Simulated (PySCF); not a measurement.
Equivalent nuclei averaged, a single conformation, non-relativistic Hamiltonian, no solvent. NMR shieldings at PBE0/pcSseg-1/GIAO; geometry from GFN2-xTB; PySCF 2.14.

Referencing at the same level of theory: TMS for 1H (σ = 31.72 ppm) and 13C (σ = 186.93 ppm). Shifts are as computed. Against solution values, carbons near 30 ppm lie about +3 ppm off and those near 130 ppm about +5 ppm; carbons on Cl a further +6 ppm. Of 1211 compounds with measured shifts, 218 miss one by over three times the rms of a fit or turn the order of signals round; such compounds aren't used in these exercises. Carbons bonded to Cl come out too deshielded. OH and NH positions are gas-phase values without hydrogen bonding to other molecules.

**Question.** Order these molecules by the shift of their most shielded carbon, lowest δ first.
A. CO[C@H]1CC[C@H](O)CC1
B. COC(=O)C(F)(F)F
C. C1=CCC1
D. Clc1ccc2oncc2c1

**Answer.** A (26.3 ppm, sp3 CH2 in a ring), C (32.8 ppm, allylic sp3 CH2), B (55.6 ppm, methyl carbon bonded to O), D (115.6 ppm, aromatic CH).

**Question.** Order these molecules by the shift of their most deshielded carbon-bound hydrogen, lowest δ first.
A. Clc1ccc2oncc2c1
B. C1=CCC1
C. CO[C@H]1CC[C@H](O)CC1

**Answer.** C (4.21 ppm, hydrogen on an sp3 CH bonded to O), B (6.29 ppm, hydrogen on an alkene CH), A (8.67 ppm, hydrogen on an aromatic CH next to a ring nitrogen).

**Question.** How many 13C and 1H signals does each give (equivalence by symmetry and fast rotation, but not about amide C–N or C=N bonds)? `CO[C@H]1CC[C@H](O)CC1`, `COC(=O)C(F)(F)F`, `C1=CCC1`, `Clc1ccc2oncc2c1`

**Answer.** CO[C@H]1CC[C@H](O)CC1: 5 C, 8 H; COC(=O)C(F)(F)F: 3 C, 1 H; C1=CCC1: 2 C, 2 H; Clc1ccc2oncc2c1: 7 C, 4 H.

Timing: 4 timed runs behind this (PBE0/pcSseg-1 NMR shielding; inputs of 10 to 23 atoms) took 5.2 to 51 s of wall time each, on one thread of Arm Neoverse V1 (where recorded). Some hosts were shared with other jobs, which can slow a run.
